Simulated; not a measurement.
Consider the formal exchange of groups at a C–S bond: `CSC(=N)BO` + CH₄ → `CC(=N)BO` + CH₃SH.

Calculated with an electronic-structure code (gas phase, PBE0-D4/def2-TZVP geometries, no zero-point term in ΔE). CCSD(T)/CBS adds triple-zeta CCSD(T) − MP2 to the extrapolated MP2 energy (def2 sets, frozen cores). This one scheme is used for every species. Functionals use def2-TZVPP. Each species was taken in one conformer, which may not be the lowest.

```
             level  ΔE (kJ/mol)
            PBE-D4         52.1
SCS-MP2/def2-TZVPP         32.1
    MP2/def2-QZVPP         41.0
      HF/CBS(def2)          4.4
```

Problem. What does CCSD(T)/CBS give? (An estimate is asked.)

Solution. Computed: +34.1 kJ/mol. The listed levels differ from it by 18.0, -2.0, 6.9, -29.7 kJ/mol.

Largest T1 diagnostic among the species: 0.015.

The D4 term adds +7.0 kJ/mol with B3LYP and +3.9 kJ/mol with PBE0; it sums over pairs of atoms, weighted by their polarisabilities, and B3LYP, whose exchange is more repulsive, gets the larger term. In def2-TZVPP, CCSD(T) changes the Hartree–Fock value by +26.9 kJ/mol (the triples alone add +7.8 kJ/mol) and MP2 changes it by +34.8 kJ/mol. From PBE to PBE0 (25 % exact exchange), in def2-TZVPP and without D4, ΔE moves by −9.9 kJ/mol.

B3LYP here is the variant with VWN-RPA as its local correlation; programs differ in this.

CCSD(T)/CBS has its own doubt, a few kJ/mol and more with outer-core shells, so smaller differences from it don't rank the levels.

Wall-clock times of runs on species here (5 to 12 atoms): PBE-D4/def2-TZVPP single point (4 runs), 0.3 to 2.9 s each; PBE0-D4/def2-TZVP vibrational analysis (3 runs), 1.7 s to 3.8 min each; PBE0-D4/def2-TZVP relaxation (4 runs), 0.85 to 29 s each; CCSD(T)/def2-TZVPP single point (4 runs), 0.55 s to 2.9 min each. They ran on 2 to 4 threads of various Arm Neoverse and Intel Xeon processors (where recorded). Some hosts were shared with other jobs. The program was a development build.
